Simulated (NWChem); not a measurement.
System: bifluoride (HF2 anion); SMILES of its parts F.[F-]

```xyz
3

F      0.0000     0.0000    -1.1503
H      0.0000     0.0000     0.0000
F      0.0000     0.0000     1.1503
```
Atoms are numbered in this order, from 1.

Results from NWChem. Sets without diffuse functions describe the anion's extra electron poorly. Structure relaxed at the B3LYP/def2-SVPD level. GIAO values for the isolated, static molecule; σ is the absolute isotropic shielding.

For level Hartree-Fock/cc-pVTZ:

```yaml
"σ F1 (ppm)": 422.3
"σ H2 (ppm)": 11.01
```

**Question.** What are these values for level Hartree-Fock/pcSseg-2?

**Answer.** 
* **σ F1 (ppm)**: 409.2
* **σ H2 (ppm)**: 11.26
